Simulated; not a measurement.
All-electron atom: the cadmium ion Cd3+ in [Kr] 4d9.

Calculated with a radial shooting solver on a logarithmic mesh with Libxc functionals: scalar-relativistic Kohn-Sham, PBE, spin-polarised, spherical densities, point nucleus; open shells are filled with parallel spins first (spin-orbit coupling, left out, can overturn this in heavy ions).

Energy parts (hartree):
part                        energy
total                  -5592.29425
kinetic                 5819.42069
electron-nucleus      -13462.82650
Hartree                 2204.37250
exchange-correlation    -153.26094

Orbitals (lengths in bohr, moments of r in powers of bohr):
| orbital | occ. | eigenvalue (hartree) | <1/r> | <r> |
|---|---|---|---|---|
| 1s down | 1 | -976.1357 | 50.64 | 0.03040 |
| 1s up | 1 | -976.1357 | 50.64 | 0.03040 |
| 2s up | 1 | -146.0535 | 11.52 | 0.1317 |
| 2s down | 1 | -146.0454 | 11.52 | 0.1317 |
| 2p up | 3 | -131.1859 | 11.11 | 0.1149 |
| 2p down | 3 | -131.1798 | 11.11 | 0.1149 |
| 3s up | 1 | -28.29946 | 4.063 | 0.3583 |
| 3s down | 1 | -28.29554 | 4.063 | 0.3583 |
| 3p up | 3 | -23.42314 | 3.870 | 0.3571 |
| 3p down | 3 | -23.41863 | 3.870 | 0.3570 |
| 3d up | 5 | -15.79447 | 3.642 | 0.3347 |
| 3d down | 5 | -15.78734 | 3.642 | 0.3347 |
| 4s up | 1 | -5.21220 | 1.577 | 0.8760 |
| 4s down | 1 | -5.18219 | 1.578 | 0.8756 |
| 4p up | 3 | -3.77308 | 1.426 | 0.9523 |
| 4p down | 3 | -3.74242 | 1.426 | 0.9522 |
| 4d up | 5 | -1.69808 | 1.112 | 1.196 |
| 4d down | 4 | -1.66870 | 1.109 | 1.199 |

The highest occupied level is 4d down at -45.408 eV. Spin moment in Bohr magnetons: 1. For comparison, the ionisation energy in NIST's Atomic Spectra Database is 51 eV (theoretical). In exact Kohn-Sham theory the highest level is minus the ionisation energy, but local and semilocal functionals leave it too shallow, through self-interaction and a potential that decays too fast; potentials with the right tail come closer. The density falls to 0.001 e/bohr^3 at r = 3.03 bohr.

The run behind this took 0.19 s (wall time) on one thread (processor not recorded).
